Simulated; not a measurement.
Values are calculated unless marked as measured or tabulated.
All-electron atom: Mt in [Rn] 5f14 6d8 7s1 (a chosen configuration; the ground configuration is not known).

Code: a radial shooting solver on a logarithmic mesh with Libxc functionals. Model: scalar-relativistic Kohn-Sham, SCAN, spin-polarised, spherical densities, finite nucleus; open shells are filled with parallel spins first (spin-orbit coupling, left out, can overturn this in heavy ions); meta-GGA in the generalised Kohn-Sham scheme; Fermi nuclear charge, rms radius 6.02 fm (estimated from 0.836 A^(1/3) + 0.57 fm).

Energy parts (hartree):
part                        energy
total                  -43595.8005
kinetic                 56392.1463
electron-nucleus      -115021.2031
Hartree                 15682.1402
exchange-correlation     -648.8838

Orbitals (lengths in bohr, moments of r in powers of bohr; <r^-3> diverges for s and p1/2; r(90%) holds 90 % of the orbital's charge):
orbital	occ.	eigenvalue (hartree)	<1/r>	r(90%)	<r>	<r^-3>
1s up	1	-6564.940	174.5	0.0196	0.01033	-
1s down	1	-6564.939	174.5	0.0196	0.01033	-
2s up	1	-1320.092	41.25	0.0685	0.04333	-
2s down	1	-1320.090	41.25	0.0685	0.04333	-
2p up	3	-1010.835	30.23	0.0708	0.04306	101900
2p down	3	-1010.833	30.23	0.0708	0.04306	101900
3s up	1	-351.5442	14.81	0.166	0.1128	-
3s down	1	-351.5435	14.81	0.166	0.1128	-
3p up	3	-268.4903	11.82	0.182	0.1216	26520
3p down	3	-268.4894	11.82	0.182	0.1216	26520
3d up	5	-214.9006	10.67	0.173	0.1120	2418
3d down	5	-214.8990	10.67	0.173	0.1120	2418
4s up	1	-98.96299	6.472	0.344	0.2409	-
4s down	1	-98.96059	6.472	0.344	0.2409	-
4p up	3	-72.01383	5.353	0.386	0.2680	7606
4p down	3	-72.01201	5.353	0.386	0.2680	7606
4d up	5	-51.51330	4.795	0.407	0.2769	652.3
4d down	5	-51.51091	4.795	0.407	0.2769	652.3
4f up	7	-32.08919	4.438	0.402	0.2640	152.4
4f down	7	-32.08660	4.438	0.402	0.2640	152.4
5s up	1	-24.76125	3.039	0.674	0.4795	-
5s down	1	-24.75627	3.039	0.674	0.4795	-
5p up	3	-15.91848	2.520	0.778	0.5503	2103
5p down	3	-15.91529	2.520	0.778	0.5504	2102
5d up	5	-8.54556	2.149	0.899	0.6237	158.5
5d down	5	-8.54170	2.149	0.899	0.6235	158.5
5f up	7	-1.79379	1.680	1.18	0.7760	25.33
5f down	7	-1.78336	1.683	1.18	0.7740	25.44
6s up	1	-4.03613	1.347	1.42	1.005	-
6s down	1	-4.01281	1.350	1.42	1.004	-
6p up	3	-1.82066	1.026	1.82	1.269	368.8
6p down	3	-1.79012	1.027	1.82	1.269	369.9
6d up	5	-0.20934	0.6405	3.17	2.029	12.77
6d down	3	-0.16426	0.6475	3.16	2.016	13.16
7s up	1	-0.30426	0.4611	4.02	2.735	-

The highest occupied level is 6d down at -4.470 eV. Summed over all electrons, <r^2> = 80.39 bohr^2, which gives a Langevin (diamagnetic) susceptibility term of -63.7 x 10^-6 cm^3/mol. The density falls to 0.001 e/bohr^3 at r = 4.50 bohr. The electron density at the nucleus is 3.073e+07 e/bohr^3 (large components only).

Empty levels of this run are not shown, since the potential may be unsettled where no density lies.

Timing: the calculation behind this took 0.38 s (wall time) on one thread (processor not recorded).
